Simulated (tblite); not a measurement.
C7H10O2.
Atom-mapped SMILES: `[CH2:1]=[CH:2][C@@H:3]1[CH2:4][CH2:5][O:6][C:7](=[O:8])[CH2:9]1` (hydrogens: H10, H11 on C1; H12 on C2; H13 on C3; H14, H15 on C4; H16, H17 on C5; H18, H19 on C9)

Cartesian coordinates in Å at the GFN2-xTB level; atoms count from 1:
```xyz
19
C7H10O2 angstrom
C     -2.884    0.262   -0.232
C     -1.754    0.289    0.447
C     -0.404    0.038   -0.155
C      0.322   -1.115    0.542
C      1.630   -1.360   -0.193
O      2.446   -0.203   -0.318
C      1.954    1.041   -0.333
O      2.705    1.955   -0.545
C      0.486    1.275   -0.024
H     -2.904    0.054   -1.289
H     -3.836    0.449    0.234
H     -1.754    0.504    1.508
H     -0.529   -0.210   -1.215
H     -0.278   -2.024    0.521
H      0.519   -0.852    1.584
H      2.253   -2.092    0.329
H      1.427   -1.736   -1.204
H      0.140    2.086   -0.667
H      0.452    1.647    1.005
```

Method: GFN2-xTB as coded in tblite; computed harmonic values from a numerical Hessian at the method's own geometry, unscaled. This tight-binding method is rough: wavenumbers can miss measured ones by several per cent, in bad cases by 10 to 20. One conformer, not necessarily the lowest.

Harmonic wavenumbers (cm⁻¹): 55.9, 78.1, 117.2, 208.4, 246.7, 331.0, 385.5, 429.8, 460.6, 514.5, 577.4, 648.8, 660.0, 822.4, 854.6, 902.4, 912.8, 947.7, 969.8, 990.8, 1022.7, 1068.5, 1106.4, 1123.6, 1130.1, 1150.9, 1190.5, 1209.6, 1231.1, 1258.6, 1273.5, 1300.4, 1320.0, 1339.5, 1345.5, 1419.1, 1446.4, 1471.4, 1478.7, 1717.9, 1761.0, 2904.2, 2937.3, 2950.4, 2961.3, 2984.8, 3001.1, 3004.7, 3056.9, 3101.1, 3130.6.

A = 3118, B = 1107, C = 870.9 MHz; mass 126.068 u (most abundant isotopes); point group C1, symmetry number 1.

Zero-point energy?

½Σν̃ = 34256 cm⁻¹ = 97.94 kcal/mol.

Entropy at 298.15 K, 1 bar (ideal gas, RRHO, classical rotation)?

Translation 40.43, rotation 29.06, vibration 22.90: S = 92.4 cal/(mol K).

And Cp and H(298.15 K) − H(0)?

Cp = 34.39 cal/(mol K), of which vibrations give 26.44 (their classical limit is 51 R = 101.3); H(298.15 K) − H(0) = 6.07 kcal/mol without the zero-point energy, 3.70 from vibrations.

How do the functions run with temperature in this model?

```tsv
T (K)	S (cal/(mol K))	Cp (cal/(mol K))	H − H(0) (kcal/mol)	G − H(0) (kcal/mol)	ln q(vib)
100	67.2	16.0	1.18	-5.54	1.29
200	80.8	24.5	3.19	-12.97	3.27
300	92.6	34.6	6.13	-21.65	5.32
500	115.1	54.2	15.09	-42.44	9.68
800	145.1	73.4	34.50	-81.60	16.41
1000	162.4	81.5	50.04	-112.39	20.74
```

q(vib) and H(0) count from the zero-point level.

What must be added to the electronic energy to get the Gibbs energy at 298.15 K and 1 bar?

ZPE + [H(298.15 K) − H(0)] − T·S = 97.94 + 6.07 − 27.55 = 76.46 kcal/mol.

Which modes carry the vibrational entropy at 298.15 K?

55.9 cm⁻¹: 4.60; 78.1 cm⁻¹: 3.94; 117.2 cm⁻¹: 3.15; 208.4 cm⁻¹: 2.06; 246.7 cm⁻¹: 1.75; 331.0 cm⁻¹: 1.26 cal/(mol K); the other 45 give 6.16 together.

Blend soft modes into free rotors: weight 1/[1 + (100 cm⁻¹/ν̃)⁴] for the oscillator and the rest for a rotor with moment μB/(μ + B), μ = h/(8π²ν), B = 10⁻⁴⁴ kg m². What vibrational entropy results?

21.10 cal/(mol K) in place of 22.90, which changes −T·S at 298.15 K by +0.54 kcal/mol.

Hindered rotation and anharmonicity are outside this model. Other conformers, if any are populated, would add a mixing term that is left out. The structure is chiral; the term R ln 2 for an equal mix with its mirror image is left out.

Timing: the GFN2-xTB harmonic vibrations run behind this (19 atoms in its input) needed 0.52 s (wall time) on one thread of Arm Neoverse V2. The host was shared, so the time is rough.
